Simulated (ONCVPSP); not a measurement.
# Before and after: ONCV potential for lawrencium

| Quantity | Value |
| --- | --- |
| Element | lawrencium (Lr) |
| Generator | ONCVPSP 4.0.1 |
| Type | optimised norm-conserving Vanderbilt (ONCV) |
| Functional | PBE |
| Relativity | fully relativistic |
| Frozen core | [Xe] 4f14 5d10 |
| Valence charge | 25 |
| Reference configuration | 5f14 6s2 6p6 7s2 7p0.75 (charge +0.25) |
| Partial waves | 6s+7s: rc 2.15 bohr, ncon 4, nbas 8, qcut 6.8 1/bohr, 2 projectors; 6p+7p: rc 2.80 bohr, ncon 4, nbas 9, qcut 3.9 1/bohr, 2 projectors; d scattering state at 0.32 Ha: rc 2.80 bohr, ncon 3, nbas 7, qcut 2.9 1/bohr, 2 projectors, debl 4 Ha; 5f: rc 0.95 bohr, ncon 4, nbas 7, qcut 11.2 1/bohr, 2 projectors, debl 1.6 Ha |
| Local potential | polynomial inside 0.75 bohr (lpopt 5, dvloc0 2 Ha) |
| Core correction | Teter function, fcfact 3.25, rcfact 1.4 |

Open shells are filled in proportion to 2j + 1.

In the d channel the program set the typed energies aside and used -0.139, 3.861 Ha (j = l + 1/2; the other j can differ).

All-electron outer shells of the reference configuration (PBE, scalar-relativistic, ld1.x):

```tsv
shell	level (eV)	outermost node (bohr)	outermost maximum (bohr)
5d	-161.82	0.36	0.64
6s	-74.90	0.62	1.07
6p	-33.56	0.72	1.32
5f	-15.54	0.35	0.76
7s	-7.71	1.40	2.83
7p	-2.84	1.84	4.17
```

Change: p: rc 2.04.

Cutoffs: the cutoffs (Ha) at which the residual kinetic energy of the hardest occupied pseudo-wave falls to 1 and 0.1 mHa per electron; they do not see the model core or the augmentation charge, which bear on the density cutoff. Errors are all-electron minus pseudo energies relative to the spin-unpolarised reference configuration.

Problem. How do hardness, ghosts and transferability respond?

Solution. The potential gets neither clearly harder nor softer (212 Ha and 242 Ha → 212 Ha and 242 Ha); both files keep a bound ghost (d, p, s); of the 4 tests that both files solve, the error grows in 0 and shrinks in 2 by more than 15 % and 0.3 meV (median size 1.2 → 0.2 meV).

```csv
quantity,base,changed
"cutoff, loose",212 Ha,212 Ha
"cutoff, tight",242 Ha,242 Ha
loose cutoff by channel,"s 14 Ha, p 7.2 Ha, f 212 Ha","s 14 Ha, p 18 Ha, f 212 Ha"
bound ghosts,"s, p3/2, d5/2, p1/2, d3/2","s, p3/2, d5/2, p1/2, d3/2"
GHOST(+) flags under 300 eV,"s at 80.8 eV, d5/2 at 116.6 eV, d3/2 at 120.2 eV, d5/2 at 188.3 eV, f7/2 at 255.8 eV","s at 80.8 eV, d5/2 at 116.6 eV, d3/2 at 120.2 eV, d5/2 at 188.3 eV, f7/2 at 255.8 eV"
"error for 5f14 6s2 6p6 7s2 7p1, meV [ΔE -0.62 eV]",0.0,0.0
"error for 5f14 6s2 6p6 7s2 7p0, meV [ΔE 3.39 eV]",-0.1,0.0
"error for 5f14 6s2 6p6 7s1 7p0, meV [ΔE 18.21 eV]",-2.3,+0.4
"error for 5f14 6s2 6p6 7s0 7p3, meV [ΔE 9.05 eV]",-5.2,-1.5
s: phases at 2.18 bohr within 0.05 rad from the reference energy up to (Ha; the scan ends near 5),2.6,2.6
d5/2: phases at 2.84 bohr within 0.05 rad from the reference energy up to (Ha; the scan ends near 5),0.0,0.0
d3/2: phases at 2.84 bohr within 0.05 rad from the reference energy up to (Ha; the scan ends near 5),-0.0,-0.0
f7/2: phases at 0.96 bohr within 0.05 rad from the reference energy up to (Ha; the scan ends near 5),to the end of the scan,to the end of the scan
f5/2: phases at 0.96 bohr within 0.05 rad from the reference energy up to (Ha; the scan ends near 5),to the end of the scan,to the end of the scan
"rms error of d²Exc/dni dnj with the model core, mHa",2.85,2.88
```

 A true bound ghost makes a file unfit for plane-wave use even where its test errors are small: the radial tests pick states by their node count and pass the ghost by.

Two timed runs behind this took 13 s of wall time each, on one thread (processor not recorded).
